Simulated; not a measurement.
Reactions of AlH$_{7}$OSi$_{2}$ (`[SiH3][O][AlH][SiH3]`).

Calculated with an electronic-structure code (gas phase, PBE0-D4/def2-TZVP geometries, no zero-point term in ΔE). CBS: MP2 limit from def2 TZ/QZ plus the TZ coupled-cluster correction, frozen cores. This one scheme is used for every species. DFT in def2-TZVPP. def2 core potentials past Kr. For Br, In, Mg outer-core shells are correlated without core-valence functions, which leaves a few kJ/mol of doubt a bond. Scalar relativity is left out up to krypton. One conformer a species, not always the lowest.

```csv
reaction,ωB97X-V (kJ/mol),B2PLYP (kJ/mol),PBE0-D4 (kJ/mol),r2SCAN-D4 (kJ/mol)
`[SiH3][O][AlH][SiH3]` + `CC(C)Br` → `[SiH3][O][AlH][Br]` + `CC(C)[SiH3]`,-186,-187,-179,-186
`[SiH3][O][AlH][SiH3]` + CH₃NH₂ → `C[SiH2][AlH][O][SiH3]` + NH₃,-74,-74,-78,-80
`[SiH3][O][AlH][SiH3]` + `[OH][Mg][SH]` → `[SiH3][O][Mg][SH]` + `[OH][AlH][SiH3]`,-12,-13,-13,-14
`[SiH3][O][AlH][SiH3]` + `N[SiH](N)N` → `N[SiH](N)N[SiH3]` + `[AlH2][O][SiH3]`,-49,-50,-36,-44
`[SiH3][O][AlH][SiH3]` + `[CH3][AlH][SiH2]C` → `C[SiH2][AlH][O][SiH3]` + `[CH3][AlH][SiH3]`,-2,-1,-3,-2
`[SiH3][O][AlH][SiH3]` + `[OH][In]([OH])[Cl]` → `[OH][In]([Cl])[O][SiH3]` + `[AlH2][O][SiH3]`,-90,-95,-72,-84
`[SiH3][O][AlH][SiH3]` + HBr → `[SiH3][O][AlH][Br]` + SiH₄,-163,-169,-154,-164
`[SiH3][O][AlH][SiH3]` + H₂ → `[AlH2][O][SiH3]` + SiH₄,-17,-22,-5,-8
`[SiH3][O][AlH][SiH3]` + HCl → `[SiH3][AlH][Cl]` + silanol,-7,-4,-11,-8
`[SiH3][O][AlH][SiH3]` + `[CH3][AlH][O][SiH3]` → `[SiH3][O][AlH][O][SiH3]` + `[CH3][AlH][SiH3]`,2,2,1,2
```

(1) Give the CCSD(T)/CBS values in the same order. (Best estimate.)

Largest T1 diagnostic: 0.016, for `[OH][In]([OH])[Cl]`.

Answers

(1) The program gave: -188, -80, -15, -49, -2, -94, -167, -14, -5, 1 kJ/mol.

Wall times of runs on species here (2 to 14 atoms): PBE0-D4/def2-TZVPP single point (25 runs), 0.05 to 6.5 s each; wB97X-V/def2-TZVPP single point (25 runs), 0.15 to 15 s each; PBE0-D4/def2-TZVP relaxation (25 runs), 0.15 s to 3.7 min each; PBE0-D4/def2-TZVP vibrational analysis (21 runs), 0.15 s to 4.5 min each. They ran on 2 to 4 threads of various AMD EPYC, Arm Neoverse and Intel Xeon processors (where recorded). Some hosts were shared, so the times are rough. The program was a development build.
